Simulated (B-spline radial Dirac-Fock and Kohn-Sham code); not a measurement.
# Form factor and incoherent scattering function of Fm²⁵⁺

System: Fm²⁵⁺, configuration [Xe] 4f14 5d7.

Calculated with an atomic code on a B-spline grid, using Dirac-Fock orbitals of the configuration average with a finite nucleus. f₀ is the Fourier transform of the spherical electron density, S the Waller-Hartree incoherent function, and s = sin θ/λ.

| s (Å⁻¹) | f₀ | S |
| --- | --- | --- |
| 0 | 75.000 | 0.000 |
| 0.05 | 74.809 | 0.157 |
| 0.1 | 74.241 | 0.618 |
| 0.15 | 73.314 | 1.357 |
| 0.2 | 72.054 | 2.335 |
| 0.25 | 70.498 | 3.503 |
| 0.3 | 68.687 | 4.811 |
| 0.35 | 66.669 | 6.211 |
| 0.4 | 64.492 | 7.662 |
| 0.45 | 62.206 | 9.131 |
| 0.5 | 59.857 | 10.597 |
| 0.6 | 55.137 | 13.470 |
| 0.7 | 50.605 | 16.241 |
| 0.8 | 46.437 | 18.910 |
| 0.9 | 42.710 | 21.473 |
| 1 | 39.428 | 23.909 |
| 1.1 | 36.545 | 26.191 |
| 1.2 | 33.997 | 28.302 |
| 1.4 | 29.646 | 32.014 |
| 1.6 | 25.997 | 35.178 |
| 1.8 | 22.891 | 37.987 |
| 2 | 20.299 | 40.566 |
| 2.5 | 15.888 | 46.315 |
| 3 | 13.480 | 51.166 |
| 3.5 | 11.800 | 55.031 |
| 4 | 10.260 | 57.983 |
| 5 | 7.574 | 62.094 |
| 6 | 5.882 | 64.916 |

f₀ starts at the number of electrons, 75, and has fallen to half at s ≈ 1.07 Å⁻¹. The sum of ⟨r²⟩ over the electrons is 10.40 bohr².
